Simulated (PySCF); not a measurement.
H₂N, charge -1, singlet, at a GFN2-xTB geometry (a state made from the parent by changing its charge).

The PySCF input:
```python
from pyscf import gto, scf, solvent

mol = gto.M(
    atom='''
N     0.00623569    0.14507572    0.03280017
H    -0.83228303   -0.47085954   -0.12395684
H     0.78863321   -0.54467052   -0.10564435
''',
    basis='def2-svp',
    charge=-1,
    verbose=4,
)

mf = scf.RHF(mol)
mf = mf.PCM()
mf.with_solvent.method = 'SS(V)PE'
mf.with_solvent.eps = 8.93
mf.kernel()
mf.analyze()
```

Question: What does this run give for the HOMO energy, HOMO-LUMO gap, number of basis functions, total energy, nuclear repulsion energy?

Answer: 
```yaml
HOMO energy: -6.33 eV
HOMO-LUMO gap: 13.42 eV
number_of_basis_functions: 24
total_energy: -55.5572 Eh
nuclear_repulsion_energy: 7.3673 Eh
```
